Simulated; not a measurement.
## A geometry optimisation of CF2MgO with B3LYP-D3(BJ)/def2-SVP

The starting geometry of this gas-phase singlet was optimised with GFN2-xTB.

```
atom    x (Å)    y (Å)    z (Å)
   C   0.7499   0.4156   1.5215
   F  -1.1305  -0.6582   1.6328
   F  -0.6714  -1.2638  -1.3995
  Mg  -0.9107  -0.2982  -0.0305
   O   0.6973   0.6788   0.4318
```

**Question.** Predict what becomes of its bonds when it is optimised with B3LYP-D3(BJ)/def2-SVP.

**Answer.** A bond breaks, giving a structure given below by its coordinates. Distances that change by over a tenth: Mg4–O5 (1.94 → 2.27 Å). Contacts that open: C1–Mg4 (2.38 → 3.41 Å).

The energy falls by 1.15 eV over 14 steps:

```json
{"step": "1", "E − E(last) (eV)": "1.149"}
{"step": "2", "E − E(last) (eV)": "0.678"}
{"step": "4", "E − E(last) (eV)": "0.154"}
{"step": "5", "E − E(last) (eV)": "0.121"}
{"step": "7", "E − E(last) (eV)": "0.039"}
{"step": "8", "E − E(last) (eV)": "0.018"}
{"step": "10", "E − E(last) (eV)": "0.001"}
{"step": "11", "E − E(last) (eV)": "0.000"}
{"step": "13", "E − E(last) (eV)": "0.000"}
{"step": "14", "E − E(last) (eV)": "0.000"}
```

Final geometry (Å):

```xyz
5

C     1.5684    1.0878    1.1720
F    -1.8999   -0.9149    1.6492
F    -0.5703   -0.9497   -1.5821
Mg   -1.0588   -0.8057    0.1047
O     0.6951    0.4567    0.8124
```

The end wasn't checked by frequencies. Run with an electronic-structure code, 65 s on 1 thread of AMD EPYC (Zen 3) (shared host).
